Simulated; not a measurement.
Reactions of CH$_{5}$BClNSi (`Cl[SiH2]B1CN1`).

Calculated with an electronic-structure code (gas phase, PBE0-D4/def2-TZVP geometries, no zero-point term in ΔE). CBS: MP2 limit from def2 TZ/QZ plus the TZ coupled-cluster correction, frozen cores. This one scheme is used for every species. DFT in def2-TZVPP. Each species was taken in one conformer, which may not be the lowest.

| reaction | CCSD(T)/CBS(def2) (kJ/mol) |
| --- | --- |
| `Cl[SiH2]B1CN1` + `O[SiH2]O` → `O[SiH2]O[SiH2]Cl` + `B1CN1` | -124 |
| `Cl[SiH2]B1CN1` + `BNC` → `BN(C)[SiH2]Cl` + `B1CN1` | -53 |
| `Cl[SiH2]B1CN1` + `CO[SiH2]N` → `CO[SiH2]N[SiH2]Cl` + `B1CN1` | ? |
| `Cl[SiH2]B1CN1` + `N[Si](Cl)(Cl)Cl` → `Cl[SiH2]N[Si](Cl)(Cl)Cl` + `B1CN1` | -71 |
| `Cl[SiH2]B1CN1` + CH₄ → `CB1CN1` + `[SiH3]Cl` | -2 |
| `Cl[SiH2]B1CN1` + `F[SiH](F)S` → `F[SiH](F)S[SiH2]Cl` + `B1CN1` | ? |

(1) Fill in the missing values. (Estimate.)

Largest T1 diagnostic: 0.013, for `B1CN1`.

Answers

(1) Computed: `Cl[SiH2]B1CN1` + `CO[SiH2]N` → `CO[SiH2]N[SiH2]Cl` + `B1CN1`: -77.0 kJ/mol; `Cl[SiH2]B1CN1` + `F[SiH](F)S` → `F[SiH](F)S[SiH2]Cl` + `B1CN1`: -68.4 kJ/mol.

Wall times of runs on species here: PBE0-D4/def2-TZVP vibrational analysis (12 runs), 1.7 s to 3.1 min each. They ran on 2 to 4 threads of various Arm Neoverse and Intel Xeon processors (where recorded). Some shared hosts; development build.
